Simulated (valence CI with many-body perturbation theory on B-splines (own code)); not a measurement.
# Rn⁴⁺: what each term of the Hamiltonian does

Calculated by relativistic CI+MBPT: four valence electrons over a frozen Dirac-Fock core [Xe] 4f14 5d10, a basis of 11 s, 11 p, 9 d, 7 f, 5 g, 2 h, 1 i functions for each j, with the one-electron correlation potential Σ1, the two-electron term Σ2, the three-electron term Σ3, Breit, model QED; selected CI, second order for the rest, scaled by the run's own slope (own B-spline code, finite nucleus).

No measured levels were compared; by estimate levels hold to about 250 cm⁻¹ or 0.2 % of their energy and the worst to 1 %, as in measured heavy ions of charge 2 to 7; those with d or f electrons hold less well. Core correlation moves these levels by up to 15000 cm⁻¹, and in measured spectra 5 to 20 % of such shifts remained as error; rates that hang on mixing are uncertain with them. The list stops below the first excitations out of the core.

Each rung adds one term. CI alone is the Dirac-Coulomb CI over the frozen core; QED comes last and gives the full result, which names the levels. Energies are above (6s^2 6p1/2^2) J=0 on the same rung, in cm⁻¹.

Levels are named by their leading jj configuration (3d3/2^4 stands for four electrons in 3d with j = 3/2), which in mixed levels can hold well under half, so a name can repeat and another be missing. Letters in brackets count levels of one name in rising energy.

| Level | CI alone | + Σ1 | + Σ2 | + Σ3 | + Breit | Full |
| --- | --- | --- | --- | --- | --- | --- |
| (6s^2 6p1/2 6p3/2) J=1 | 32036 | 34033 | 34663 | 34897 | 34465 | 34502 |
| (6s^2 6p1/2 6p3/2) J=2 | 37585 | 39703 | 40052 | 40336 | 39889 | 39922 |
| (6s^2 6p3/2^2) J=2 | 74503 | 78692 | 79693 | 80037 | 79163 | 79225 |
| (6s^2 6p3/2^2) J=0 | 89216 | 93632 | 94059 | 94091 | 93232 | 93286 |
| (6s 6p1/2^2 6p3/2) J=2 | 125119 | 129826 | 134443 | 134615 | 134370 | 133809 |
| (6s 6p1/2^2 6p3/2) J=1 | 143999 | 149494 | 151547 | 151706 | 151417 | 150921 |
| (6s 6p1/2 6p3/2^2) J=2 [a] | 154356 | 161064 | 165439 | 165779 | 165172 | 164755 |
| (6s^2 6p1/2 6d3/2) J=2 | 158866 | 166856 | 167722 | 168217 | 167603 | 167555 |
| (6s 6p1/2 6p3/2^2) J=3 | 163299 | 170594 | 173589 | 173964 | 173303 | 173010 |
| (6s^2 6p1/2 6d3/2) J=1 | 179110 | 186726 | 183455 | 183580 | 183052 | 182931 |
| (6s^2 6p1/2 6d5/2) J=2 | 178016 | 186159 | 185513 | 185888 | 185230 | 185059 |
| (6s^2 6p1/2 6d5/2) J=3 | 177352 | 185574 | 185642 | 186023 | 185339 | 185124 |
| (6s^2 6p1/2 7s) J=0 [a] | 177666 | 185173 | 186228 | 186341 | 185785 | 185689 |
| (6s^2 6p1/2 7s) J=1 | 181637 | 190515 | 188373 | 188462 | 187935 | 188084 |
| (6s^2 6p1/2 7s) J=0 [b] | 182695 | 191562 | 191242 | 191367 | 190777 | 190573 |
| (5f5/2 6s^2 6p1/2) J=3 | 192855 | 197883 | 193652 | 193773 | 192865 | 192797 |
| (6s 6p1/2 6p3/2^2) J=1 [a] | 185637 | 193659 | 194669 | 194835 | 194141 | 193731 |
| (6s 6p1/2 6p3/2^2) J=2 [b] | 191975 | 199880 | 198167 | 198400 | 197704 | 197344 |
| (5f7/2 6s^2 6p1/2) J=3 | 197089 | 202659 | 198256 | 198432 | 197484 | 197422 |

Question: How does the ionisation energy move along the ladder, and which term matters most?

Answer: CI alone 52.256, + Σ1 53.755, + Σ2 53.423, + Σ3 53.434, + Breit 53.359, + QED 53.365 eV. The largest step is Σ1, 1.499 eV. NIST lists 52.9 ± 1.9 eV (theoretical).

The run behind this took 7.8 min (wall time) on one thread of Intel Xeon at 2.3 GHz. The host was shared, so the time is rough.
